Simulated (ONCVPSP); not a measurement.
## Rh: ONCV pseudisation with PW91, fully relativistic reference atom.

```
Element                 : rhodium (Rh)
Generator               : ONCVPSP 4.0.1
Type                    : optimised norm-conserving Vanderbilt (ONCV)
Functional              : PW91
Relativity              : fully relativistic
Frozen core             : [Kr]
Valence charge          : 9
Reference configuration : 4d8 5s1
Partial waves           : 5s: rc 2.25 bohr, ncon 4, nbas 7, qcut 2.6 1/bohr, 2 projectors, debl 2.8 Ha; p scattering state at 0.04 Ha: rc 2.05 bohr, ncon 4, nbas 7, qcut 4.2 1/bohr, 3 projectors, debl 2.5 Ha; 4d: rc 2.10 bohr, ncon 4, nbas 8, qcut 6.6 1/bohr, 1 projector
Local potential         : polynomial inside 1.65 bohr (lpopt 5, dvloc0 4 Ha)
Core correction         : none
```

Open shells are filled in proportion to 2j + 1.

All-electron outer shells of the reference configuration (PW91, scalar-relativistic, ld1.x):

| shell | level (eV) | outermost node (bohr) | outermost maximum (bohr) |
| --- | --- | --- | --- |
| 4p | -50.48 | 0.47 | 0.94 |
| 4d | -6.00 | 0.46 | 1.14 |
| 5s | -4.36 | 1.19 | 2.63 |

**Question.** Does the generator finish with these settings?

**Answer.** No. ONCVPSP 4.0.1 stopped with "optimize: ERROR ps0norm > uunorm, code will stop": the continuity conditions at rc already need more norm inside rc than the all-electron wave has, so norm conservation cannot be met. It happened in the p channel.

Time and hardware: the ONCVPSP run behind this lasted 0.62 s of wall time on one thread (processor not recorded).
